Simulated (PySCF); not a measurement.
PySCF job for Al(OSiH3)2 (AlH6O2Si2), SMILES [SiH3][O][Al][O][SiH3], multiplicity 2, B3LYP/def2-TZVP. Geometry optimised at B3LYP-D3(BJ)/def2-SVP. The multiplicity is an assumed one; other spin states were not compared. The isomer is the one that the SMILES or the coordinates give; other isomers of the formula were not compared. Other conformers were not sampled.

```python
import numpy as np
from pyscf import gto, scf, dft, lo
from pyscf.data import radii
from pyscf.prop.polarizability import uks as pol

mol = gto.M(
    atom='''
    Al   -0.23767640   -0.94117450   -0.18829929
    O    -1.27013710    0.00289510    0.77842853
    Si   -2.40764897    0.70421534    1.75100730
    H    -2.93202828   -0.28422138    2.73938484
    H    -3.54807441    1.20592067    0.92970141
    H    -1.81064170    1.85067553    2.49547318
    O     1.18599992   -0.27369824   -0.83767370
    Si    2.61303964    0.08415382   -1.59125330
    H     3.11724646   -1.09638742   -2.35403439
    H     3.64147777    0.47185415   -0.58249688
    H     2.41944150    1.21668396   -2.54273213
    ''',
    basis='def2-TZVP',
    charge=0,
    spin=1,
    max_memory=1600,
    verbose=4,
)
mf = dft.UKS(mol, xc='b3lyp').density_fit(auxbasis='def2-universal-jkfit')
mf.grids.level = 3
mf.conv_tol = 1e-10
mf.max_cycle = 100
mf.kernel()
fine, coarse = mf.grids, dft.Grids(mol).set(level=1).build(with_non0tab=True)
for _ in range(3):  # follow internal instabilities
    mf.grids = coarse
    mo, _, stable, _ = mf.stability(return_status=True, nroots=4)
    mf.grids = fine
    if stable:
        break
    mf.kernel(mf.make_rdm1(mo, mf.mo_occ))
mf.analyze()

# [left out here: the lines that compute and print the populations, bond orders and multipoles]
```

Log of the run:

```
PySCF version 2.14.0

[INPUT] verbose = 4
[INPUT] num. atoms = 11
[INPUT] num. electrons = 63
[INPUT] charge = 0
[INPUT] spin (= nelec alpha-beta = 2S) = 1
[INPUT] symmetry False subgroup None
[INPUT] Mole.unit = angstrom
[INPUT] Symbol           X                Y                Z      unit          X                Y                Z       unit  Magmom
[INPUT]  1 Al    -0.237676400000  -0.941174500000  -0.188299290000 AA   -0.449143302273  -1.778562040424  -0.355834087550 Bohr   0.0
[INPUT]  2 O     -1.270137100000   0.002895100000   0.778428530000 AA   -2.400211259649   0.005470946103   1.471016729248 Bohr   0.0
[INPUT]  3 Si    -2.407648970000   0.704215340000   1.751007300000 AA   -4.549797157391   1.330774125317   3.308924239114 Bohr   0.0
[INPUT]  4 H     -2.932028280000  -0.284221380000   2.739384840000 AA   -5.540730438680  -0.537100566946   5.176687097385 Bohr   0.0
[INPUT]  5 H     -3.548074410000   1.205920670000   0.929701410000 AA   -6.704888904478   2.278859794252   1.756881042522 Bohr   0.0
[INPUT]  6 H     -1.810641700000   1.850675530000   2.495473180000 AA   -3.421616922717   3.497269897134   4.715760861397 Bohr   0.0
[INPUT]  7 O      1.185999920000  -0.273698240000  -0.837673700000 AA    2.241215032556  -0.517214714375  -1.582973874751 Bohr   0.0
[INPUT]  8 Si     2.613039640000   0.084153820000  -1.591253300000 AA    4.937929272232   0.159027672136  -3.007032931810 Bohr   0.0
[INPUT]  9 H      3.117246460000  -1.096387420000  -2.354034390000 AA    5.890742072170  -2.071871950218  -4.448480284908 Bohr   0.0
[INPUT] 10 H      3.641477770000   0.471854150000  -0.582496880000 AA    6.881395673992   0.891675114239  -1.100759571614 Bohr   0.0
[INPUT] 11 H      2.419441500000   1.216683960000  -2.542732130000 AA    4.572081809407   2.299199464551  -4.805067333832 Bohr   0.0

nuclear repulsion = 311.920460683003
number of shells = 85
number of NR pGTOs = 329
number of NR cGTOs = 209
basis = def2-TZVP
ecp = {}


******** <class 'pyscf.df.df_jk.DFUKS'> ********
method = DFUKS
initial guess = minao
damping factor = 0
level_shift factor = 0
DIIS = <class 'pyscf.scf.diis.CDIIS'>
diis_start_cycle = 1
diis_space = 8
diis_damp = 0
SCF conv_tol = 1e-10
SCF conv_tol_grad = None
SCF max_cycles = 100
direct_scf = False
number electrons alpha = 32  beta = 31
XC library pyscf.dft.libxc version 7.1.2
    S. Lehtola, C. Steigemann, M. J. T. Oliveira, and M. A. L. Marques,  SoftwareX 7, 1–5 (2018)
XC functionals = b3lyp
    P. J. Stephens, F. J. Devlin, C. F. Chabalowski, and M. J. Frisch,  J. Phys. Chem. 98, 11623 (1994)
radial grids:
    Treutler-Ahlrichs [JCP 102, 346 (1995); DOI:10.1063/1.469408] (M4) radial grids

becke partition: Becke, JCP 88, 2547 (1988); DOI:10.1063/1.454033
pruning grids: <function nwchem_prune>
grids dens level: 3
symmetrized grids: False
atomic radii adjust function: <function treutler_atomic_radii_adjust>
small_rho_cutoff = 0
Set gradient conv threshold to 1e-05
tot grids = 144552
******** <class 'pyscf.df.df.DF'> ********
auxbasis = def2-universal-jkfit
init E= -975.776815546888
  alpha nocc = 32  HOMO = -0.189959968706788  LUMO = -0.0490936977923888
  beta  nocc = 31  HOMO = -0.358305157198738  LUMO = -0.189959968706802

WARN: HOMO -0.189959968706788 >= LUMO -0.189959968706802

cycle= 1 E= -975.486906319004  delta_E= 0.29  |g|= 0.917  |ddm|= 1.91
  alpha nocc = 32  HOMO = -0.117789910332842  LUMO = 0.0218928588919822
  beta  nocc = 31  HOMO = -0.117742719876082  LUMO = -0.0757906277081998
  HOMO = -0.117742719876  LUMO = -0.0757906277082  gap/eV = 1.14157
cycle= 2 E= -974.110179803215  delta_E= 1.38  |g|=    2  |ddm|= 1.57
  alpha nocc = 32  HOMO = -0.219572529204726  LUMO = -0.0218656134766315
  beta  nocc = 31  HOMO = -0.320411967450444  LUMO = -0.129239088768387
  HOMO = -0.219572529205  LUMO = -0.129239088768  gap/eV = 2.45810
cycle= 3 E= -975.783627843076  delta_E= -1.67  |g|= 0.11  |ddm|= 1.23
  alpha nocc = 32  HOMO = -0.220172575643403  LUMO = -0.0118223883426141
  beta  nocc = 31  HOMO = -0.305693216208776  LUMO = -0.116939059039808
  HOMO = -0.220172575643  LUMO = -0.11693905904  gap/eV = 2.80913
cycle= 4 E= -975.789738498463  delta_E= -0.00611  |g|= 0.0363  |ddm|= 0.135
  alpha nocc = 32  HOMO = -0.221251812388076  LUMO = -0.0128926609952325
  beta  nocc = 31  HOMO = -0.309328543739599  LUMO = -0.115460381468665
  HOMO = -0.221251812388  LUMO = -0.115460381469  gap/eV = 2.87873
cycle= 5 E= -975.790283597067  delta_E= -0.000545  |g|= 0.00854  |ddm|= 0.0347
  alpha nocc = 32  HOMO = -0.222076524588971  LUMO = -0.0136644395997952
  beta  nocc = 31  HOMO = -0.309708675659657  LUMO = -0.115536789293131
  HOMO = -0.222076524589  LUMO = -0.115536789293  gap/eV = 2.89909
cycle= 6 E= -975.790305633082  delta_E= -2.2e-05  |g|= 0.00606  |ddm|= 0.00901
  alpha nocc = 32  HOMO = -0.222040083977475  LUMO = -0.0136494081236089
  beta  nocc = 31  HOMO = -0.309793206735289  LUMO = -0.115204468237181
  HOMO = -0.222040083977  LUMO = -0.115204468237  gap/eV = 2.90715
[...]
pop of  2 Si 3px       0.33150 | 0.32249
pop of  2 Si 3py       0.37998 | 0.37921
pop of  2 Si 3pz       0.35308 | 0.34766
pop of  2 Si 4px       0.00489 | 0.00472
pop of  2 Si 4py       0.00478 | 0.00464
pop of  2 Si 4pz       0.00470 | 0.00470
pop of  2 Si 5px       0.00085 | 0.00074
pop of  2 Si 5py       0.00052 | 0.00051
pop of  2 Si 5pz       0.00068 | 0.00063
pop of  2 Si 6px       0.00007 | 0.00007
pop of  2 Si 6py       0.00005 | 0.00005
pop of  2 Si 6pz       0.00006 | 0.00006
pop of  2 Si 3dxy      0.00448 | 0.00445
pop of  2 Si 3dyz      0.00581 | 0.00574
pop of  2 Si 3dz^2     0.00355 | 0.00363
pop of  2 Si 3dxz      0.00492 | 0.00492
pop of  2 Si 3dx2-y2    0.00466 | 0.00451
pop of  2 Si 4dxy      0.00091 | 0.00089
pop of  2 Si 4dyz      0.00133 | 0.00132
pop of  2 Si 4dz^2     0.00021 | 0.00020
pop of  2 Si 4dxz      0.00124 | 0.00121
pop of  2 Si 4dx2-y2    0.00059 | 0.00057
pop of  2 Si 4f-3      0.00008 | 0.00009
pop of  2 Si 4f-2      0.00071 | 0.00071
pop of  2 Si 4f-1      0.00009 | 0.00009
pop of  2 Si 4f+0      0.00004 | 0.00004
pop of  2 Si 4f+1      0.00008 | 0.00008
pop of  2 Si 4f+2      0.00038 | 0.00038
pop of  2 Si 4f+3      0.00005 | 0.00004
pop of  3 H 1s        0.55854 | 0.55914
pop of  3 H 2s        0.00153 | 0.00149
pop of  3 H 3s        0.00052 | 0.00051
pop of  3 H 2px       0.00026 | 0.00026
pop of  3 H 2py       0.00114 | 0.00114
pop of  3 H 2pz       0.00094 | 0.00094
pop of  4 H 1s        0.55742 | 0.55777
pop of  4 H 2s        0.00152 | 0.00150
pop of  4 H 3s        0.00048 | 0.00049
pop of  4 H 2px       0.00123 | 0.00124
pop of  4 H 2py       0.00025 | 0.00025
pop of  4 H 2pz       0.00085 | 0.00085
pop of  5 H 1s        0.55720 | 0.55519
pop of  5 H 2s        0.00155 | 0.00154
pop of  5 H 3s        0.00050 | 0.00047
pop of  5 H 2px       0.00054 | 0.00051
pop of  5 H 2py       0.00130 | 0.00130
pop of  5 H 2pz       0.00052 | 0.00052
pop of  6 O 1s        0.99997 | 0.99997
pop of  6 O 2s        0.81906 | 0.80313
pop of  6 O 3s        0.00110 | 0.00042
pop of  6 O 4s        0.00050 | 0.00034
pop of  6 O 5s        0.00009 | 0.00004
pop of  6 O 2px       0.82462 | 0.81494
pop of  6 O 2py       0.91198 | 0.88192
pop of  6 O 2pz       0.87985 | 0.88248
pop of  6 O 3px       0.00093 | 0.00094
pop of  6 O 3py       0.00374 | 0.00246
pop of  6 O 3pz       0.00235 | 0.00238
pop of  6 O 4px       0.00118 | 0.00100
pop of  6 O 4py       0.00033 | 0.00029
pop of  6 O 4pz       0.00045 | 0.00042
pop of  6 O 3dxy      0.00044 | 0.00036
pop of  6 O 3dyz      0.00015 | 0.00014
pop of  6 O 3dz^2     0.00014 | 0.00012
pop of  6 O 3dxz      0.00067 | 0.00066
pop of  6 O 3dx2-y2    0.00052 | 0.00053
pop of  6 O 4dxy      0.00012 | 0.00007
pop of  6 O 4dyz      0.00003 | 0.00002
pop of  6 O 4dz^2     0.00004 | 0.00003
pop of  6 O 4dxz      0.00010 | 0.00010
pop of  6 O 4dx2-y2    0.00008 | 0.00008
pop of  6 O 4f-3      0.00018 | 0.00015
pop of  6 O 4f-2      0.00014 | 0.00013
pop of  6 O 4f-1      0.00002 | 0.00002
pop of  6 O 4f+0      0.00009 | 0.00008
pop of  6 O 4f+1      0.00014 | 0.00014
pop of  6 O 4f+2      0.00017 | 0.00017
pop of  6 O 4f+3      0.00015 | 0.00014
pop of  7 Si 1s        0.99999 | 0.99999
pop of  7 Si 2s        0.99982 | 0.99982
pop of  7 Si 3s        0.50878 | 0.50787
pop of  7 Si 4s        0.00214 | 0.00213
pop of  7 Si 5s        0.00017 | 0.00017
pop of  7 Si 2px       0.99993 | 0.99993
pop of  7 Si 2py       0.99993 | 0.99993
pop of  7 Si 2pz       0.99993 | 0.99993
pop of  7 Si 3px       0.28333 | 0.27205
pop of  7 Si 3py       0.40337 | 0.40359
pop of  7 Si 3pz       0.37784 | 0.37396
pop of  7 Si 4px       0.00440 | 0.00441
pop of  7 Si 4py       0.00501 | 0.00480
pop of  7 Si 4pz       0.00495 | 0.00486
pop of  7 Si 5px       0.00106 | 0.00096
pop of  7 Si 5py       0.00041 | 0.00040
pop of  7 Si 5pz       0.00057 | 0.00052
pop of  7 Si 6px       0.00009 | 0.00008
pop of  7 Si 6py       0.00004 | 0.00004
pop of  7 Si 6pz       0.00005 | 0.00005
pop of  7 Si 3dxy      0.00511 | 0.00490
pop of  7 Si 3dyz      0.00546 | 0.00544
pop of  7 Si 3dz^2     0.00278 | 0.00280
pop of  7 Si 3dxz      0.00561 | 0.00563
pop of  7 Si 3dx2-y2    0.00445 | 0.00447
pop of  7 Si 4dxy      0.00064 | 0.00060
pop of  7 Si 4dyz      0.00132 | 0.00132
pop of  7 Si 4dz^2     0.00017 | 0.00016
pop of  7 Si 4dxz      0.00124 | 0.00121
pop of  7 Si 4dx2-y2    0.00092 | 0.00091
pop of  7 Si 4f-3      0.00008 | 0.00008
pop of  7 Si 4f-2      0.00039 | 0.00039
pop of  7 Si 4f-1      0.00008 | 0.00007
pop of  7 Si 4f+0      0.00005 | 0.00005
pop of  7 Si 4f+1      0.00008 | 0.00008
pop of  7 Si 4f+2      0.00067 | 0.00067
pop of  7 Si 4f+3      0.00009 | 0.00009
pop of  8 H 1s        0.55906 | 0.55951
pop of  8 H 2s        0.00153 | 0.00149
pop of  8 H 3s        0.00055 | 0.00052
pop of  8 H 2px       0.00025 | 0.00025
pop of  8 H 2py       0.00154 | 0.00153
pop of  8 H 2pz       0.00057 | 0.00056
pop of  9 H 1s        0.55706 | 0.55637
pop of  9 H 2s        0.00153 | 0.00152
pop of  9 H 3s        0.00048 | 0.00048
pop of  9 H 2px       0.00098 | 0.00098
pop of  9 H 2py       0.00016 | 0.00016
pop of  9 H 2pz       0.00120 | 0.00119
pop of  10 H 1s        0.55703 | 0.55622
pop of  10 H 2s        0.00153 | 0.00153
pop of  10 H 3s        0.00048 | 0.00047
pop of  10 H 2px       0.00016 | 0.00015
pop of  10 H 2py       0.00131 | 0.00131
pop of  10 H 2pz       0.00087 | 0.00088
In total            32.00000 | 31.00000
 [note: PySCF takes these on meta-Lowdin orbitals]
 ** Mulliken atomic charges   ( Nelec_alpha | Nelec_beta ) **
charge of  0Al =      0.87952  (     6.48729      5.63319 )
charge of  1O =     -0.84329  (     4.44884      4.39444 )
charge of  2Si =      0.77492  (     6.62101      6.60407 )
charge of  3H =     -0.12641  (     0.56293      0.56348 )
charge of  4H =     -0.12385  (     0.56175      0.56210 )
charge of  5H =     -0.12115  (     0.56161      0.55954 )
charge of  6O =     -0.84303  (     4.44935      4.39368 )
charge of  7Si =      0.77471  (     6.62094      6.60435 )
charge of  8H =     -0.12735  (     0.56349      0.56386 )
charge of  9H =     -0.12212  (     0.56141      0.56071 )
charge of  10H =     -0.12194  (     0.56138      0.56056 )
Dipole moment(X, Y, Z, Debye): -0.20325, -0.85506, -0.16725
Mulliken charges [ 0.3405 -0.2948  0.3245 -0.0682 -0.0672 -0.064  -0.2969  0.3258 -0.0685
 -0.0657 -0.0656] spin [ 8.866e-01  3.260e-02  2.130e-02 -4.000e-04  0.000e+00  2.900e-03
  3.360e-02  2.080e-02 -1.000e-04  1.300e-03  1.400e-03]
lowdin charges [ 0.0388 -0.0168  0.1609 -0.0549 -0.0546 -0.0537 -0.0171  0.1606 -0.0549
 -0.0541 -0.0541] spin [ 8.287e-01  5.720e-02  2.690e-02 -2.000e-04  0.000e+00  1.300e-03
  5.790e-02  2.720e-02 -2.000e-04  6.000e-04  7.000e-04]
meta_lowdin charges [ 0.8795 -0.8433  0.7749 -0.1264 -0.1239 -0.1211 -0.843   0.7747 -0.1274
 -0.1221 -0.1219] spin [ 8.541e-01  5.440e-02  1.690e-02 -5.000e-04 -4.000e-04  2.100e-03
  5.570e-02  1.660e-02 -4.000e-04  7.000e-04  8.000e-04]
bond order Al1-O2: Mayer 1.161, Wiberg (Lowdin) 1.622
bond order Al1-Si3: Mayer 0.086, Wiberg (Lowdin) 0.235
bond order O2-Si3: Mayer 1.142, Wiberg (Lowdin) 1.604
bond order Si3-H4: Mayer 0.942, Wiberg (Lowdin) 0.967
bond order Si3-H5: Mayer 0.942, Wiberg (Lowdin) 0.968
bond order Si3-H6: Mayer 0.942, Wiberg (Lowdin) 0.968
bond order Al1-O7: Mayer 1.159, Wiberg (Lowdin) 1.621
bond order Al1-Si8: Mayer 0.085, Wiberg (Lowdin) 0.236
bond order O7-Si8: Mayer 1.143, Wiberg (Lowdin) 1.604
bond order Si8-H9: Mayer 0.941, Wiberg (Lowdin) 0.967
bond order Si8-H10: Mayer 0.943, Wiberg (Lowdin) 0.968
bond order Si8-H11: Mayer 0.943, Wiberg (Lowdin) 0.968
dipole / D [-0.2033 -0.8551 -0.1673] traceless quadrupole (Buckingham) / D A [[-1.7565  0.0321  2.9947]
 [ 0.0321  0.8466 -0.7484]
 [ 2.9947 -0.7484  0.91  ]]
ESP charges [ 0.275  -0.1924  0.2706 -0.0771 -0.069  -0.072  -0.1864  0.2766 -0.0832
 -0.071  -0.071 ]
Isotropic polarizability 90.0782274368
Polarizability anisotropy 13.757083701
 [note: PySCF takes this from the diagonal elements alone, so it depends on the axes; the off-diagonal elements (xz = -10.9 bohr^3) make the rotationally invariant anisotropy considerably larger]
```

The calculation finished and met its thresholds.
